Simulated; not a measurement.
Nudged elastic band run: C$_{2}$H$_{3}$BO$_{2}$

Input:

```yaml
crystal:
  periodic: [false, false, false]
  atoms:
    - { symbol: O, position_ang: [2.241889, -1.298259, 1.151898] }
    - { symbol: C, position_ang: [1.441995, -0.516566, 0.913142] }
    - { symbol: B, position_ang: [0.398035, 0.484399, 0.591065] }
    - { symbol: C, position_ang: [-0.493271, -0.03201, -0.445681] }
    - { symbol: O, position_ang: [-1.530289, 0.654071, -0.936251] }
    - { symbol: H, position_ang: [0.388403, 1.537119, 1.168486] }
    - { symbol: H, position_ang: [-0.359618, -1.030298, -0.888385] }
    - { symbol: H, position_ang: [-1.994943, 0.144444, -1.610074] }
basis:
  gaussian: { orbitals: def2-SVP }
hamiltonian:
  xc: cam_b3lyp
  dispersion: d4
neb:
  order_check: false
  images: 5
  f_tol: 0.03
  max_iterations: 60
  optimiser: fire
  climbing: immediate
  final_atoms:
    - { symbol: O, position_ang: [2.43168311, -1.87183526, 1.21086152] }
    - { symbol: C, position_ang: [1.61191314, -1.09738091, 0.88939337] }
    - { symbol: B, position_ang: [-0.19163781, 0.75862527, 0.22063268] }
    - { symbol: C, position_ang: [0.70045384, -0.28390371, 0.51112271] }
    - { symbol: O, position_ang: [-1.36707354, 0.27235898, -0.75917761] }
    - { symbol: H, position_ang: [-0.3952434, 1.92139556, 0.44163506] }
    - { symbol: H, position_ang: [-1.61536598, 0.85292135, -1.49819406] }
    - { symbol: H, position_ang: [-1.08252835, -0.60928128, -1.07207367] }
  initial_path:
    images:
      - { positions_ang: [[2.241889, -1.298259, 1.151898], [1.441995, -0.516566, 0.913142], [0.398035, 0.484399, 0.591065], [-0.493271, -0.03201, -0.445681], [-1.530289, 0.654071, -0.936251], [0.388403, 1.537119, 1.168486], [-0.359618, -1.030298, -0.888385], [-1.994943, 0.144444, -1.610074]] }
      - { positions_ang: [[1.9843868, -1.44718465, 1.06177251], [1.25284581, -0.57540527, 0.76632897], [0.41295411, 0.62580321, 0.60362755], [-0.273499, 0.00430041, -0.47029716], [-1.43704423, 0.33270737, -0.80147619], [0.41723047, 1.67521111, 1.19023063], [-0.49854237, -0.43458366, -0.93619219], [-1.76613059, -0.23794851, -1.46979413]] }
      - { positions_ang: [[1.7268846, -1.5961103, 0.97164701], [1.06369662, -0.63424455, 0.61951595], [0.42787321, 0.76720741, 0.6161901], [-0.05372699, 0.04061082, -0.49491331], [-1.34379946, 0.01134374, -0.66670139], [0.44605794, 1.81330322, 1.21197527], [-0.63746674, 0.16113069, -0.98399938], [-1.53731818, -0.62034103, -1.32951425]] }
      - { positions_ang: [[1.4693824, -1.74503595, 0.88152152], [0.87454744, -0.69308382, 0.47270292], [0.44279232, 0.90861162, 0.62875265], [0.16604501, 0.07692123, -0.51952947], [-1.2505547, -0.31001989, -0.53192658], [0.47488541, 1.95139533, 1.2337199], [-0.77639111, 0.75684503, -1.03180656], [-1.30850577, -1.00273354, -1.18923438]] }
      - { positions_ang: [[1.7901493, -1.78730239, 0.99130152], [1.120336, -0.82784952, 0.61159974], [0.23131561, 0.85861617, 0.49271266], [0.34418129, -0.04335375, -0.17597875], [-1.28939431, -0.1158936, -0.60767692], [0.18484247, 1.94139541, 0.96969162], [-1.0560494, 0.78887047, -1.18726906], [-1.23317997, -0.87158279, -1.15018081]] }
      - { positions_ang: [[2.1109162, -1.82956882, 1.10108152], [1.36612457, -0.96261521, 0.75049655], [0.0198389, 0.80862072, 0.35667267], [0.52231757, -0.16362873, 0.16757198], [-1.32823393, 0.07823269, -0.68342726], [-0.10520046, 1.93139548, 0.70566334], [-1.33570769, 0.82089591, -1.34273156], [-1.15785416, -0.74043203, -1.11112724]] }
      - { positions_ang: [[2.43168311, -1.87183526, 1.21086152], [1.61191314, -1.09738091, 0.88939337], [-0.19163781, 0.75862527, 0.22063268], [0.70045384, -0.28390371, 0.51112271], [-1.36707354, 0.27235898, -0.75917761], [-0.3952434, 1.92139556, 0.44163506], [-1.61536598, 0.85292135, -1.49819406], [-1.08252835, -0.60928128, -1.07207367]] }
```

Launched with:

```bash
$ dft run input.yaml --threads 2 --pin off --max-ram 3072MiB --backend cpu --events-out ev --progress --plain --runs-dir out
```

Output, in part (warnings, iteration lines):

```
NEB end point (image 0): max|allowed force component| = 8.980e-3 eV/Å (the criterion of neb.relax_end_points is 1.000e-2)
NEB end point (image 6): max|allowed force component| = 1.017e-2 eV/Å (the criterion of neb.relax_end_points is 1.000e-2)
NEB iter   1: max|band force component| = 3.802e1 eV/Å  barrier→ = 16.1138 eV  barrier← = 15.7257 eV  CI = image 2  Δτ_max = 0.2000 Å  (223 SCF iters)
NEB iter   2: max|band force component| = 1.153e1 eV/Å  barrier→ = 8.2609 eV  barrier← = 7.8728 eV  CI = image 2  Δτ_max = 0.2000 Å  (202 SCF iters)
NEB iter   3: max|band force component| = 1.472e1 eV/Å  barrier→ = 5.9277 eV  barrier← = 5.5396 eV  CI = image 3  Δτ_max = 0.0716 Å  (207 SCF iters)
NEB iter   4: max|band force component| = 4.586e0 eV/Å  barrier→ = 5.8358 eV  barrier← = 5.4477 eV  CI = image 3  Δτ_max = 0.0202 Å  (195 SCF iters)
NEB iter   5: max|band force component| = 4.167e0 eV/Å  barrier→ = 5.7644 eV  barrier← = 5.3762 eV  CI = image 3  Δτ_max = 0.0354 Å  (193 SCF iters)
NEB iter   6: max|band force component| = 3.690e0 eV/Å  barrier→ = 5.6430 eV  barrier← = 5.2548 eV  CI = image 3  Δτ_max = 0.0487 Å  (190 SCF iters)
NEB iter   7: max|band force component| = 3.440e0 eV/Å  barrier→ = 5.5041 eV  barrier← = 5.1160 eV  CI = image 3  Δτ_max = 0.0592 Å  (186 SCF iters)
NEB iter   8: max|band force component| = 3.309e0 eV/Å  barrier→ = 5.3821 eV  barrier← = 4.9939 eV  CI = image 3  Δτ_max = 0.0653 Å  (186 SCF iters)
NEB iter   9: max|band force component| = 2.127e0 eV/Å  barrier→ = 5.3082 eV  barrier← = 4.9200 eV  CI = image 3  Δτ_max = 0.0691 Å  (183 SCF iters)
NEB iter  10: max|band force component| = 2.363e0 eV/Å  barrier→ = 5.3043 eV  barrier← = 4.9162 eV  CI = image 3  Δτ_max = 0.0785 Å  (180 SCF iters)
NEB iter  11: max|band force component| = 2.399e0 eV/Å  barrier→ = 5.3845 eV  barrier← = 4.9963 eV  CI = image 3  Δτ_max = 0.0157 Å  (178 SCF iters)
NEB iter  12: max|band force component| = 1.772e0 eV/Å  barrier→ = 5.3874 eV  barrier← = 4.9993 eV  CI = image 3  Δτ_max = 0.0255 Å  (176 SCF iters)
NEB iter  13: max|band force component| = 1.820e0 eV/Å  barrier→ = 5.3979 eV  barrier← = 5.0097 eV  CI = image 3  Δτ_max = 0.0246 Å  (182 SCF iters)
NEB iter  14: max|band force component| = 1.865e0 eV/Å  barrier→ = 5.4213 eV  barrier← = 5.0332 eV  CI = image 3  Δτ_max = 0.0082 Å  (184 SCF iters)
NEB iter  15: max|band force component| = 1.851e0 eV/Å  barrier→ = 5.4302 eV  barrier← = 5.0420 eV  CI = image 3  Δτ_max = 0.0164 Å  (168 SCF iters)
NEB iter  16: max|band force component| = 1.826e0 eV/Å  barrier→ = 5.4498 eV  barrier← = 5.0616 eV  CI = image 3  Δτ_max = 0.0246 Å  (184 SCF iters)
NEB iter  17: max|band force component| = 1.801e0 eV/Å  barrier→ = 5.4824 eV  barrier← = 5.0942 eV  CI = image 3  Δτ_max = 0.0325 Å  (185 SCF iters)
NEB iter  18: max|band force component| = 1.788e0 eV/Å  barrier→ = 5.5296 eV  barrier← = 5.1414 eV  CI = image 3  Δτ_max = 0.0404 Å  (183 SCF iters)
NEB iter  19: max|band force component| = 1.786e0 eV/Å  barrier→ = 5.5924 eV  barrier← = 5.2042 eV  CI = image 3  Δτ_max = 0.0488 Å  (182 SCF iters)
NEB iter  20: max|band force component| = 1.776e0 eV/Å  barrier→ = 5.6701 eV  barrier← = 5.2819 eV  CI = image 3  Δτ_max = 0.0638 Å  (182 SCF iters)
NEB iter  21: max|band force component| = 1.721e0 eV/Å  barrier→ = 5.7638 eV  barrier← = 5.3757 eV  CI = image 3  Δτ_max = 0.0820 Å  (179 SCF iters)
NEB iter  22: max|band force component| = 1.912e0 eV/Å  barrier→ = 5.8445 eV  barrier← = 5.4564 eV  CI = image 3  Δτ_max = 0.1049 Å  (179 SCF iters)
NEB iter  23: max|band force component| = 2.563e0 eV/Å  barrier→ = 5.8398 eV  barrier← = 5.4517 eV  CI = image 3  Δτ_max = 0.1332 Å  (178 SCF iters)
NEB iter  24: max|band force component| = 3.220e0 eV/Å  barrier→ = 5.6833 eV  barrier← = 5.2952 eV  CI = image 3  Δτ_max = 0.1642 Å  (188 SCF iters)
NEB iter  25: max|band force component| = 4.351e0 eV/Å  barrier→ = 5.2283 eV  barrier← = 4.8401 eV  CI = image 3  Δτ_max = 0.2000 Å  (186 SCF iters)
NEB iter  26: max|band force component| = 4.759e0 eV/Å  barrier→ = 4.2068 eV  barrier← = 3.8187 eV  CI = image 3  Δτ_max = 0.0652 Å  (182 SCF iters)
NEB iter  27: max|band force component| = 4.587e0 eV/Å  barrier→ = 3.7907 eV  barrier← = 3.4025 eV  CI = image 3  Δτ_max = 0.0161 Å  (178 SCF iters)
NEB iter  28: max|band force component| = 4.524e0 eV/Å  barrier→ = 3.6971 eV  barrier← = 3.3089 eV  CI = image 3  Δτ_max = 0.0320 Å  (167 SCF iters)
NEB iter  29: max|band force component| = 4.330e0 eV/Å  barrier→ = 3.5365 eV  barrier← = 3.1484 eV  CI = image 3  Δτ_max = 0.0148 Å  (174 SCF iters)
NEB iter  30: max|band force component| = 4.269e0 eV/Å  barrier→ = 3.4648 eV  barrier← = 3.0766 eV  CI = image 3  Δτ_max = 0.0296 Å  (167 SCF iters)
NEB iter  31: max|band force component| = 4.107e0 eV/Å  barrier→ = 3.3382 eV  barrier← = 2.9500 eV  CI = image 3  Δτ_max = 0.0141 Å  (176 SCF iters)
NEB iter  32: max|band force component| = 4.001e0 eV/Å  barrier→ = 3.2853 eV  barrier← = 2.8972 eV  CI = image 3  Δτ_max = 0.0279 Å  (164 SCF iters)
NEB iter  33: max|band force component| = 3.776e0 eV/Å  barrier→ = 3.1935 eV  barrier← = 2.8053 eV  CI = image 3  Δτ_max = 0.0129 Å  (173 SCF iters)
NEB iter  34: max|band force component| = 3.700e0 eV/Å  barrier→ = 3.1585 eV  barrier← = 2.7703 eV  CI = image 3  Δτ_max = 0.0256 Å  (167 SCF iters)
NEB iter  35: max|band force component| = 3.525e0 eV/Å  barrier→ = 3.1001 eV  barrier← = 2.7119 eV  CI = image 3  Δτ_max = 0.0121 Å  (176 SCF iters)
NEB iter  36: max|band force component| = 3.429e0 eV/Å  barrier→ = 3.0811 eV  barrier← = 2.6930 eV  CI = image 3  Δτ_max = 0.0238 Å  (164 SCF iters)
NEB iter  37: max|band force component| = 3.236e0 eV/Å  barrier→ = 3.0539 eV  barrier← = 2.6658 eV  CI = image 3  Δτ_max = 0.0111 Å  (175 SCF iters)
NEB iter  38: max|band force component| = 3.164e0 eV/Å  barrier→ = 3.0500 eV  barrier← = 2.6619 eV  CI = image 3  Δτ_max = 0.0219 Å  (159 SCF iters)
NEB iter  39: max|band force component| = 3.012e0 eV/Å  barrier→ = 3.0525 eV  barrier← = 2.6644 eV  CI = image 3  Δτ_max = 0.0103 Å  (175 SCF iters)
NEB iter  40: max|band force component| = 2.939e0 eV/Å  barrier→ = 3.0634 eV  barrier← = 2.6752 eV  CI = image 3  Δτ_max = 0.0207 Å  (153 SCF iters)
NEB iter  41: max|band force component| = 3.019e0 eV/Å  barrier→ = 3.0954 eV  barrier← = 2.7073 eV  CI = image 3  Δτ_max = 0.0109 Å  (160 SCF iters)
NEB iter  42: max|band force component| = 3.069e0 eV/Å  barrier→ = 3.1213 eV  barrier← = 2.7332 eV  CI = image 3  Δτ_max = 0.0219 Å  (151 SCF iters)
NEB iter  43: max|band force component| = 3.178e0 eV/Å  barrier→ = 3.1843 eV  barrier← = 2.7962 eV  CI = image 3  Δτ_max = 0.0334 Å  (163 SCF iters)
NEB iter  44: max|band force component| = 3.359e0 eV/Å  barrier→ = 3.3095 eV  barrier← = 2.9214 eV  CI = image 3  Δτ_max = 0.0457 Å  (172 SCF iters)
NEB iter  45: max|band force component| = 3.633e0 eV/Å  barrier→ = 3.5414 eV  barrier← = 3.1532 eV  CI = image 3  Δτ_max = 0.0591 Å  (170 SCF iters)
NEB iter  46: max|band force component| = 4.019e0 eV/Å  barrier→ = 3.9551 eV  barrier← = 3.5670 eV  CI = image 3  Δτ_max = 0.0738 Å  (173 SCF iters)
NEB iter  47: max|band force component| = 4.549e0 eV/Å  barrier→ = 4.6791 eV  barrier← = 4.2910 eV  CI = image 3  Δτ_max = 0.1005 Å  (179 SCF iters)
NEB iter  48: max|band force component| = 6.995e0 eV/Å  barrier→ = 6.1165 eV  barrier← = 5.7283 eV  CI = image 3  Δτ_max = 0.1360 Å  (180 SCF iters)
NEB iter  49: max|band force component| = 1.175e1 eV/Å  barrier→ = 9.0337 eV  barrier← = 8.6455 eV  CI = image 3  Δτ_max = 0.2000 Å  (189 SCF iters)
NEB iter  50: max|band force component| = 1.758e1 eV/Å  barrier→ = 13.4464 eV  barrier← = 13.0582 eV  CI = image 3  Δτ_max = 0.1138 Å  (199 SCF iters)
NEB iter  51: max|band force component| = 1.647e1 eV/Å  barrier→ = 13.1273 eV  barrier← = 12.7392 eV  CI = image 3  Δτ_max = 0.2000 Å  (186 SCF iters)
NEB iter  52: max|band force component| = 1.476e1 eV/Å  barrier→ = 11.6339 eV  barrier← = 11.2458 eV  CI = image 3  Δτ_max = 0.0932 Å  (179 SCF iters)
NEB iter  53: max|band force component| = 1.410e1 eV/Å  barrier→ = 10.7691 eV  barrier← = 10.3809 eV  CI = image 3  Δτ_max = 0.1796 Å  (168 SCF iters)
NEB iter  54: max|band force component| = 1.243e1 eV/Å  barrier→ = 10.0083 eV  barrier← = 9.6202 eV  CI = image 3  Δτ_max = 0.2000 Å  (177 SCF iters)
NEB iter  55: max|band force component| = 1.154e1 eV/Å  barrier→ = 10.3712 eV  barrier← = 9.9831 eV  CI = image 3  Δτ_max = 0.0944 Å  (192 SCF iters)
NEB iter  56: max|band force component| = 1.142e1 eV/Å  barrier→ = 9.8792 eV  barrier← = 9.4911 eV  CI = image 3  Δτ_max = 0.1489 Å  (173 SCF iters)
NEB iter  57: max|band force component| = 1.065e1 eV/Å  barrier→ = 9.6826 eV  barrier← = 9.2945 eV  CI = image 3  Δτ_max = 0.2000 Å  (190 SCF iters)
NEB iter  58: max|band force component| = 9.006e0 eV/Å  barrier→ = 9.6584 eV  barrier← = 9.2703 eV  CI = image 3  Δτ_max = 0.0552 Å  (191 SCF iters)
NEB iter  59: max|band force component| = 9.512e0 eV/Å  barrier→ = 9.4185 eV  barrier← = 9.0304 eV  CI = image 3  Δτ_max = 0.1135 Å  (179 SCF iters)
NEB iter  60: max|band force component| = 9.751e0 eV/Å  barrier→ = 9.1481 eV  barrier← = 8.7600 eV  CI = image 3  Δτ_max = 0.1724 Å  (199 SCF iters)
Error: NEB band did not converge after 60 iterations: max|band force component| = 9.75e0 eV/Å (threshold 3.0e-2); raise `neb.max_iterations` in a new run, which can start from the last band evaluated (`neb.initial_path`, with `crystal.atoms` and `neb.final_atoms` set to its first and last images), …
```

It did not converge within its limit. The band didn't meet its force threshold, so its energies are provisional: the largest band force was still 9.75 eV/Å, and over the last iterations the top moved between 9.15 and 9.66 eV. Neighbouring images lie up to 4.2 Å apart, so the band is torn or far too coarse. The orbitals stay closed-shell, which can raise the energy where a bond breaks towards radicals; this wasn't checked here.

Final band (atoms are numbered from 1 in the order of the input):

```csv
image,path coordinate (Å),energy (eV),C2–B3 (Å),C4–O5 (Å),C4–H7 (Å)
0,0.00,0.00,1.48,1.34,1.10
1,2.22,2.11,1.55,1.39,1.06
2,4.67,1.37,2.34,2.91,2.43
3,8.89,9.15,2.74,3.20,3.61
4,12.46,1.71,2.28,2.76,2.49
5,14.33,1.04,2.45,2.95,2.76
6,15.75,0.39,2.67,2.49,3.27
```

Time of the run: 7.1 min on 2 threads of Intel(R) Xeon(R) Platinum 8488C (Sapphire Rapids) (shared host), peak memory 0.2 GiB.
